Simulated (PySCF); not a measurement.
An unknown gives this computed stick spectrum. Method: TDDFT CAM-B3LYP/def2-SVPD, vertical, gas phase, core orbitals frozen in the response (PySCF). Geometries: GFN2-xTB, one conformer each.

| state | ν̃ (cm⁻¹) | f | main configurations (H = HOMO, L = LUMO) |
| --- | --- | --- | --- |
| S1 | 48240 | 0.0027 | H→L (89%) |
| S2 | 65450 | 0.046 | H-1→L (90%) |
| S3 | 67470 | 0.013 | H-3→L (47%), H-6→L (17%), H-4→L (13%) |
| S4 | 70690 | 0.016 | H→L+1 (65%), H→L+3 (13%) |
| S5 | 72630 | 0.0037 | H-2→L (86%) |
| S6 | 74710 | 0.045 | H-4→L (40%), H→L+1 (16%), H-5→L (13%) |
| S7 | 76000 | 0.0028 | H-1→L+1 (80%) |
| S8 | 76350 | 0.0034 | H-6→L (27%), H-3→L (24%), H-5→L (15%) |

Question: Which candidate is it? All have the formula C5H8F2O.
A. `C=C[C@H](OC)C(F)F`
B. `CC[C@@](C)(F)C(=O)F`
C. `COC/C=C\C(F)F`
D. `C[C@@]1(F)CC[C@H](F)O1`

Answer: B. Its S1, at 5.98 eV, is the lowest among the candidates; the nearest of the others has S1 at 6.67 eV. S1 is HOMO→LUMO (89%). Löwdin shares by element: HOMO oxygen 48%, carbon 20% or more, fluorine 10% or more (atoms not listed hold the other 21%); LUMO carbon 44% or more, oxygen 30%, fluorine 11% or more. At the same level the other candidates give, for their lowest levels:
- `COC/C=C\C(F)F`: 6.67 eV (f 0.102); 7.26 eV (f 0.043); 7.40 eV (f 0.241); 7.64 eV (f 0.034); 7.82 eV (f 0.051); T1 4.23 eV; HOMO -9.08, LUMO 0.51 eV
- `C[C@@]1(F)CC[C@H](F)O1`: 9.01 eV (f 0.013); 9.17 eV (f 0.017); 9.25 eV (f 0.018); 9.57 eV (f 0.006); 9.83 eV (f 0.004); T1 8.83 eV; HOMO -10.81, LUMO 1.13 eV
- `C=C[C@H](OC)C(F)F`: 7.36 eV (f 0.151); 7.66 eV (f 0.019); 7.72 eV (f 0.240); 7.85 eV (f 0.062); 8.31 eV (f 0.037); T1 4.52 eV; HOMO -9.17, LUMO 1.13 eV

Shape of the structure used: `[CH3:1][CH2:2][C@@:3]([CH3:4])([F:5])[C:6](=[O:7])[F:8]`: C1–C2–C3–C4 180°, C2–C3–C6–O7 67°.
Triplets come from the Tamm–Dancoff approximation.

Cost: 4 timed runs behind this (TDDFT CAM-B3LYP/def2-SVPD; inputs of 16 atoms) took 26 s to 1.8 min of wall time each, on one thread of various AMD EPYC and Arm Neoverse processors (where recorded). Some hosts were shared, so the times are rough.
